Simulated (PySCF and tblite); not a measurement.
Results of a calculation; reference values are marked as such.
System: C₅H₅F₂N₂ (charge -1), numbered as in [CH3:1][c:2]1[n-:3][n:4][cH:5][c:6]1[CH:7]([F:8])[F:9].

The path came from a restrained scan, a climbing-image band and a saddle search at GFN2-xTB; energies are CAM-B3LYP/pcSseg-1 + D3(BJ)//GFN2-xTB, thermal terms GFN2-xTB. Rates follow Eyring's equation with the number of equivalent paths and no tunnelling. Run with tblite and PySCF.

The barrier is low, and the GFN2-xTB saddle may lie off the DFT one, so take it as rough. The ion is treated without a counter-ion.

(1) What barrier does the rotation about the C6–C7 bond (torsion C2–C6–C7–F8 from -121° to 59°, rising) meet, and how fast is it at 298 K?

Answers

(1) The electronic barrier is 1.7 kcal/mol and ΔG‡(298 K) 2.4 kcal/mol, over a C1 saddle with an imaginary mode of 42i cm⁻¹ (GFN2-xTB). With 2 equivalent paths, k is 2.3×10¹¹ s⁻¹, a mean lifetime of the start of 4.3 ps against this motion. The end lies 1.0 kcal/mol below the start in free energy.

Time and hardware: the run behind this (14 atoms in its input) took 78 s (wall time) on one thread of Arm Neoverse V2, with a peak memory of 0.9 GiB. The host was shared with other jobs.
